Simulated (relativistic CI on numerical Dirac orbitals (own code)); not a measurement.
## Line list: Electric-dipole lines, Og58+

These numbers are calculated, not measured: Dirac-Coulomb-Breit CI, KLI orbitals optimised for each configuration, model QED (radiative potential, 1s self-energy scaled to tabulated hydrogen-like ionisation energies up to Z = 110 and extrapolated), unscaled Slater integrals (own radial code, finite nucleus).

Configurations in the expansion (outside the closed core [Ar] 3d10 4s2): 4p⁶4d¹⁰4f¹⁴, 4p⁶4d¹⁰4f¹³5s, 4p⁶4d¹⁰4f¹²5s², 4p⁶4d¹⁰4f¹³5p, 4p⁶4d¹⁰4f¹²5s5p, 4p⁶4d⁹4f¹⁴5s, 4p⁶4d⁹4f¹³5s², 4p⁶4d¹⁰4f¹³5d, 4p⁶4d¹⁰4f¹²5s5d, 4p⁶4d¹⁰4f¹²5p², 4p⁶4d⁹4f¹³5s5p, 4p⁶4d⁹4f¹⁴5p, 4p⁶4d¹⁰4f¹³5f, 4p⁶4d¹⁰4f¹²5p5d, 4p⁶4d⁸4f¹⁴5s², 4p⁶4d¹⁰4f¹³6s, 4p⁶4d⁹4f¹³5s5d, 4p⁶4d¹⁰4f¹³5g, 4p⁶4d⁹4f¹³5p², 4p⁵4d¹⁰4f¹³5s², 4p⁶4d⁹4f¹⁴5d, 4p⁶4d¹⁰4f¹²5d², 4p⁶4d¹⁰4f¹³6p, 4p⁶4d⁸4f¹⁴5s5p, 4p⁵4d¹⁰4f¹⁴5s, 4p⁶4d⁹4f¹³5p5d, 4p⁶4d¹⁰4f¹³6d, 4p⁵4d¹⁰4f¹³5s5p, 4p⁶4d⁹4f¹⁴5f, 4p⁶4d⁸4f¹⁴5s5d, 4p⁶4d⁸4f¹⁴5p², 4p⁶4d¹⁰4f¹³6f, 4p⁵4d⁹4f¹⁴5s², 4p⁶4d⁹4f¹⁴6s, 4p⁶4d⁹4f¹³5d², 4p⁶4d¹⁰4f¹³7s. Levels of other configurations are missing.

| λ vac (Å) | Lower | Upper | A (s⁻¹) | E lower (10³ cm⁻¹) | E upper (10³ cm⁻¹) |
| --- | --- | --- | --- | --- | --- |
| 20.029 | 4p⁶4d¹⁰4f¹²5s5p ⁵G°6 [26] | 4p⁶4d¹⁰4f¹²5s5d ⁵F5 [353] | 1.51e+13 | 8331.1 | 13323.8 |
| 20.050 | 4p⁶4d¹⁰4f¹²5s5p ³G°5 [34] | 4p⁶4d¹⁰4f¹²5s5d ³F4 [366] | 2.06e+13 | 8410.9 | 13398.6 |
| 20.382 | 4p⁶4d¹⁰4f¹²5s5p ³G°5 [35] | 4p⁶4d¹⁰4f¹²5s5d ³H6 [356] | 1.30e+13 | 8422.0 | 13328.2 |
| 20.446 | 4p⁶4d¹⁰4f¹³5p ³D3 [6] | 4p⁶4d¹⁰4f¹³5d ³P°2 [89] | 1.67e+13 | 4680.5 | 9571.4 |
| 20.453 | 4p⁶4d¹⁰4f¹³5p ³D3 [6] | 4p⁶4d¹⁰4f¹³5d ³F°3 [88] | 7.89e+12 | 4680.5 | 9569.7 |
| 20.463 | 4p⁶4d¹⁰4f¹²5s5p ³I°7 [32] | 4p⁶4d¹⁰4f¹²5s5d ³K8 [343] | 1.26e+13 | 8402.7 | 13289.4 |
| 20.558 | 4p⁶4d¹⁰4f¹³5p ³G4 [7] | 4p⁶4d¹⁰4f¹³5d ³G°4 [86] | 6.31e+12 | 4688.4 | 9552.6 |
| 20.676 | 4p⁶4d¹⁰4f¹³5p ³G3 [8] | 4p⁶4d¹⁰4f¹³5d ³H°4 [96] | 1.06e+13 | 5091.1 | 9927.6 |
| 20.689 | 4p⁶4d¹⁰4f¹²5s² ³H6 [10] | 4p⁶4d⁹4f¹³5s² ³G°5 [201] | 1.08e+13 | 7424.1 | 12257.6 |
| 20.693 | 4p⁶4d¹⁰4f¹³5p ³G4 [7] | 4p⁶4d¹⁰4f¹³5d ³H°5 [85] | 1.05e+13 | 4688.4 | 9520.9 |
| 20.840 | 4p⁶4d¹⁰4f¹²5s² ³F4 [11] | 4p⁶4d⁹4f¹³5s² ³D°3 [197] | 9.36e+12 | 7441.9 | 12240.3 |
| 21.186 | 4p⁶4d¹⁰4f¹³5s ³F°4 [2] | 4p⁶4d⁹4f¹⁴5s ³D3 [29] | 5.81e+12 | 3657.3 | 8377.3 |
| 21.602 | 4p⁶4d¹⁰4f¹²5s² ³F4 [11] | 4p⁶4d⁹4f¹³5s² ³F°4 [156] | 8.05e+12 | 7441.9 | 12071.0 |
| 21.701 | 4p⁶4d¹⁰4f¹²5s² ³H6 [10] | 4p⁶4d⁹4f¹³5s² ³H°6 [153] | 4.20e+12 | 7424.1 | 12032.2 |
| 22.658 | 4p⁶4d¹⁰4f¹²5s² ¹I6 [18] | 4p⁶4d¹⁰4f¹²5s5p ¹I°6 [213] | 1.07e+13 | 7931.1 | 12344.4 |
| 22.766 | 4p⁶4d¹⁰4f¹²5s² ³F3 [16] | 4p⁶4d¹⁰4f¹²5s5p ³G°4 [200] | 8.39e+12 | 7856.2 | 12248.7 |
| 22.771 | 4p⁶4d¹⁰4f¹²5s² ¹D2 [12] | 4p⁶4d¹⁰4f¹²5s5p ¹F°3 [146] | 9.04e+12 | 7515.7 | 11907.2 |
| 22.793 | 4p⁶4d¹⁰4f¹²5s² ³F4 [11] | 4p⁶4d¹⁰4f¹²5s5p ³G°5 [140] | 9.23e+12 | 7441.9 | 11829.2 |
| 22.799 | 4p⁶4d¹⁰4f¹²5s² ³H4 [24] | 4p⁶4d¹⁰4f¹²5s5p ³I°5 [238] | 8.42e+12 | 8247.9 | 12634.0 |
| 22.815 | 4p⁶4d¹⁰4f¹²5s² ³H6 [10] | 4p⁶4d¹⁰4f¹²5s5p ³H°6 [138] | 7.70e+12 | 7424.1 | 11807.2 |
| 22.852 | 4p⁶4d¹⁰4f¹²5s² ³H5 [14] | 4p⁶4d¹⁰4f¹²5s5p ³I°6 [188] | 1.01e+13 | 7825.2 | 12201.3 |
| 22.864 | 4p⁶4d¹⁰4f¹²5s² ¹I6 [18] | 4p⁶4d¹⁰4f¹²5s5p ¹K°7 [208] | 9.50e+12 | 7931.1 | 12304.7 |
| 22.865 | 4p⁶4d¹⁰4f¹²5s² ¹G4 [15] | 4p⁶4d¹⁰4f¹²5s5p ³G°5 [194] | 6.64e+12 | 7849.3 | 12222.8 |
| 22.874 | 4p⁶4d¹⁰4f¹²5s² ³H6 [10] | 4p⁶4d¹⁰4f¹²5s5p ³I°7 [135] | 1.01e+13 | 7424.1 | 11795.8 |
| 22.936 | 4p⁶4d¹⁰4f¹³5s ³F°4 [2] | 4p⁶4d¹⁰4f¹³5p ³F4 [23] | 4.43e+12 | 3657.3 | 8017.2 |
| 22.998 | 4p⁶4d¹⁰4f¹³5s ¹F°3 [3] | 4p⁶4d¹⁰4f¹³5p ³F4 [23] | 3.07e+12 | 3669.1 | 8017.2 |
| 23.078 | 4p⁶4d¹⁰4f¹²5s² ³H6 [10] | 4p⁶4d¹⁰4f¹²5s5p ³G°5 [130] | 4.29e+12 | 7424.1 | 11757.2 |
| 23.152 | 4p⁶4d¹⁰4f¹³5s ³F°4 [2] | 4p⁶4d¹⁰4f¹³5p ³G5 [21] | 7.33e+12 | 3657.3 | 7976.5 |
| 23.154 | 4p⁶4d¹⁰4f¹³5s ¹F°3 [3] | 4p⁶4d¹⁰4f¹³5p ¹F3 [22] | 5.14e+12 | 3669.1 | 7988.0 |
| 23.155 | 4p⁶4d¹⁰4f¹³5s ³F°3 [5] | 4p⁶4d¹⁰4f¹³5p ³G4 [31] | 7.33e+12 | 4076.7 | 8395.5 |

Terms are leading LS components. Brackets give the number of a level in order of energy, since labels repeat. The list gives strong lines, with weight on those to low levels, without lines whose two gauges differ by over a factor of 2.5, among the lowest 400 of 4992 levels, so that lines to higher ones, which can be the strongest, are missing. Levels whose partners in the same complex of configurations lie outside the list can be far off, and so can their lines. Rates are taken at the computed energies, electric ones in the length gauge.

At this charge energies of transitions that change n are usually good to better than 1 %, and those within a shell (Δn = 0) to a few per cent.

**Question.** From the table, what is the radiative lifetime of 4p⁶4d¹⁰4f¹³5p ³F4?

**Answer.** The listed rates from this level add up to about 7.51e+12 s⁻¹, 100 % of its decay; with all channels τ = 1.33e-13 s.

LS names give the leading component of a level, which can be under half, so a name can repeat, a term be missing and a line seem to break the LS rules.

Cost: the calculation behind this took 11 s of wall time on one thread (processor not recorded).
